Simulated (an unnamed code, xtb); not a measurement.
One start, two levels: Si(OH)4, start shape: tetrahedral.

```xyz
9

Si     0.0233     0.0091     0.0787
O      0.5630     1.1530     1.2828
H      0.7361     0.7748     2.1590
O     -0.2434     0.8390    -1.4344
H     -0.0654     1.7924    -1.4161
O     -1.4670    -0.7322     0.6066
H     -2.0655    -1.0030    -0.1070
O      1.2408    -1.2235    -0.1402
H      1.2780    -1.6096    -1.0292
```
Charge 0, spin multiplicity 1.

With GFN2-xTB as run in xtb the first stationary point (first-order saddle, 178i cm⁻¹; Cs, tetrahedral, probably held by the symmetry of the start) lies 19.2 kcal/mol below the start; after following the imaginary mode down by a further 1.69 kcal/mol, the intended bonds are there, in a shape that is tetrahedral; point group S4.

Q: What does PBE0/def2-TZVP, restricted as run in the unnamed code give from the same start?

A: The same connectivity: the first stationary point (saddle of order 2, 282i, 175i cm⁻¹; Cs, tetrahedral, probably held by the symmetry of the start) lies 18.6 kcal/mol below the start; after following the imaginary mode down by a further 3.09 kcal/mol, the intended bonds are there, in a shape that is tetrahedral; point group S4.
Bonds (Å): Si1–O2 1.631, Si1–O4 1.631, Si1–O6 1.631, Si1–O8 1.631, O2–H3 0.958, O4–H5 0.958, O6–H7 0.958, O8–H9 0.958; angles (°): O2–Si1–O4 106.4, O2–Si1–O6 115.9, O2–Si1–O8 106.4, O4–Si1–O6 106.4, O4–Si1–O8 115.9, O6–Si1–O8 106.4, Si1–O2–H3 116.6, Si1–O4–H5 116.6, Si1–O6–H7 116.6, Si1–O8–H9 116.6.  Bonds are judged by distance (1.2 times the sum of covalent radii, 1.32 for bridging hydrogen, 1.5 where pieces are held stiffly; atoms across a flat four-ring of two O, N, S or halogen bridges, and doubly bridged s-block atoms, are not joined).
